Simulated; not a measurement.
Consider the formal exchange of groups at a C–Si bond: `C=C(Cl)[SiH2][SiH3]` + `[CH3][AlH2]` → `C=[C](Cl)[AlH][CH3]` + `[SiH3][SiH3]`.

Computed with an electronic-structure code on PBE0-D4/def2-TZVP structures; ΔE is electronic, products minus reactants. CCSD(T)/CBS adds triple-zeta CCSD(T) − MP2 to the extrapolated MP2 energy (def2 sets, frozen cores). This one scheme is used for every species. DFT in def2-TZVPP. B3LYP here is the variant with VWN-RPA as its local correlation; programs differ in this. One conformer a species, not always the lowest.

```
             level  ΔE (kcal/mol)  difference from CCSD(T)/CBS
         r2SCAN-D4           -4.6                         -0.4
           PBE0-D4           -3.9                          0.3
          B3LYP-D4           -4.0                          0.2
           ωB97X-V           -4.0                          0.2
            B2PLYP           -4.8                         -0.6
               PBE           -4.8                         -0.6
              PBE0           -4.6                         -0.4
             B3LYP           -5.2                         -1.0
     HF/def2-TZVPP           -5.0                         -0.8
    MP2/def2-TZVPP           -3.8                          0.4
   CCSD/def2-TZVPP           -4.5                         -0.3
CCSD(T)/def2-TZVPP           -4.4                         -0.2
    MP2/def2-QZVPP           -3.7                          0.5
SCS-MP2/def2-QZVPP           -3.9                          0.3
      HF/CBS(def2)           -5.0                         -0.8
     MP2/CBS(def2)           -3.6                          0.6
       CCSD(T)/CBS           -4.2                            0
```

Largest T1 diagnostic among the species: 0.013.

The D4 term adds +1.2 kcal/mol with B3LYP and +0.7 kcal/mol with PBE0; it sums over pairs of atoms, weighted by their polarisabilities, and B3LYP, whose exchange is more repulsive, gets the larger term.

CCSD(T)/CBS has its own doubt, a few kJ/mol and more with outer-core shells, so smaller differences from it don't rank the levels.

Wall-clock times of runs on species here (7 to 12 atoms): PBE0-D4/def2-TZVPP single point (4 runs), 1.2 to 3.3 s each on 2 to 4 threads; r2SCAN-D4/def2-TZVPP single point (4 runs), 2.2 to 5.5 s each on 2 to 4 threads; wB97X-V/def2-TZVPP single point (4 runs), 3.4 to 8.5 s each on 2 to 4 threads; PBE0-D4/def2-TZVP relaxation (4 runs), 4.3 to 30 s each on 2 to 4 threads; PBE0-D4/def2-TZVP vibrational analysis (2 runs), 20 to 36 s each on 2 threads; CCSD(T)/def2-QZVPP single point, 6.2 min on 2 threads. They ran on AMD EPYC 9R45 or Arm Neoverse V1 (where recorded). Some hosts were shared, so the times are rough. The program was a development build.
